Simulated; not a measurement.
A geometry optimisation was started from the structure below. C2H7FSi2, drawn as C=[Si](F)[SiH2]C.

```xyz
12

C     -2.1448     0.1081    -0.3411
C      2.7105     0.0409     0.2054
F      1.0309     1.4304    -1.7198
Si     1.1931     0.4000    -0.3950
Si    -0.6212    -0.4857     0.5582
H     -2.1991     1.2147    -0.2851
H     -3.0471    -0.3312     0.1315
H     -2.0929    -0.2066    -1.4036
H      2.8134    -0.6219     1.0574
H      3.5921     0.4707    -0.2570
H     -0.5471    -1.9522     0.4830
H     -0.6880    -0.0675     1.9661
```
Charge 0, spin multiplicity 1.

The numbers are results of PBE/def2-TZVP, restricted, not measurements.

After 7 energy evaluations the energy has fallen by 6.32 kcal/mol and the intended bonds are there. The end point (Cs): first-order saddle, 46i cm⁻¹. The lowest imaginary mode moves mainly H6, H8, H11, H12, H9. The symmetry of the start probably held the run here.
Followed downhill from there, the structure relaxes by a further 0.91 kcal/mol and now the bonds are those of the previous point (now against before: another conformation, C–Si–Si–C torsions 120° against 180°). The end point (C1): minimum.

Final geometry:
```xyz
12

C     -2.1174    -0.1810    -0.5529
C      2.7711    -0.1941    -0.1654
F      1.1314     2.1513    -0.5766
Si     1.2720     0.6196    -0.0585
Si    -0.7535    -0.2170     0.7477
H     -2.2996     0.8462    -0.8976
H     -3.0529    -0.5720    -0.1273
H     -1.8473    -0.7951    -1.4226
H      2.8282    -1.2253     0.1894
H      3.6948     0.2362    -0.5533
H     -0.4445    -1.6126     1.1918
H     -1.1557     0.5874     1.9451
```

Another start of this set ends 32.0 kcal/mol lower at this level (the four-membered ring 1-fluoro-1,3-disilacyclobutane, F[SiH]1C[SiH2]C1; bonds 4 C–H, 4 C–Si, 1 F–Si, 3 H–Si; Cs). Its two Si atoms are close enough to meet the distance criterion, but this is a contact across the ring, not a bond. Bonds are judged by distance (1.2 times the sum of covalent radii, 1.32 for bridging hydrogen, 1.5 where pieces are held stiffly; atoms across a flat four-ring of two O, N, S or halogen bridges, and doubly bridged s-block atoms, are not joined).
